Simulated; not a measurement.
Consider the substitution at a C–N bond: `CN[Si](N)(F)F` + `C=C[Si](N)(O)F` → `C=C[Si](N)(F)OC` + `N[Si](N)(F)F`.

Computed with an electronic-structure code on PBE0-D4/def2-TZVP structures; ΔE is electronic, products minus reactants. CCSD(T)/CBS adds triple-zeta CCSD(T) − MP2 to the extrapolated MP2 energy (def2 sets, frozen cores). Functionals use def2-TZVPP. B3LYP here is the variant with VWN-RPA as its local correlation; programs differ in this. Each species was taken in one conformer, which may not be the lowest.

Task: Is it downhill or uphill in electronic energy at CCSD(T)/CBS, and by how much? (An estimate is asked.)

Result: Computed: Uphill: ΔE = +0.15 eV.

Task: What do these levels give: PBE-D4, PBE0-D4, B3LYP-D4, PBE, SCS-MP2/def2-TZVPP, SCS-MP2/def2-QZVPP? (An estimate is asked.)

Result: the program gave: PBE-D4 0.15, PBE0-D4 0.16, B3LYP-D4 0.11, PBE 0.15, SCS-MP2/def2-TZVPP 0.14, SCS-MP2/def2-QZVPP 0.15 eV.

Largest T1 diagnostic among the species: 0.011.

In def2-TZVPP, CCSD(T) changes the Hartree–Fock value by +0.08 eV (the triples alone add +0.01 eV) and MP2 changes it by +0.10 eV.

Wall-clock times of runs on species here: CCSD(T)/def2-TZVPP single point (4 runs), 11 s to 7.1 min each. They ran on 2 to 4 threads of various AMD EPYC and Arm Neoverse processors (where recorded), plus one NVIDIA H100 GPU for one of the runs. Some shared hosts and GPUs; development build.
